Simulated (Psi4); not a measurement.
Input for Psi4:
```
memory 2 GB

molecule mol {
0 3
  Sb   -0.091853    0.056645    0.055832
  F    -1.714909   -1.439001   -0.075634
  F     0.778870    2.010737    0.642131
  F     1.456537   -0.892723   -0.882878
}

set basis 3-21g
set reference uks
set scf_type pk

energy('cam-b3lyp')
print_variables()
```

Question: What is the computed total energy (CAM-B3LYP/3-21G run with Psi4)?

Answer: -6586.675995 Ha

Question: What is the computed nuclear repulsion energy (CAM-B3LYP/3-21G)?

Answer: 373.8065 Eh

Question: Estimate the dipole moment that CAM-B3LYP/3-21G returns for this input.

Answer: 1.37 D

Question: What is the computed number of basis functions (CAM-B3LYP/3-21G)?

Answer: 60

These values belong to the state on which the SCF converged, which isn't shown to be the lowest.

Question: Roughly what does it cost on one core?

Answer: about 11 core-seconds (a rough figure).
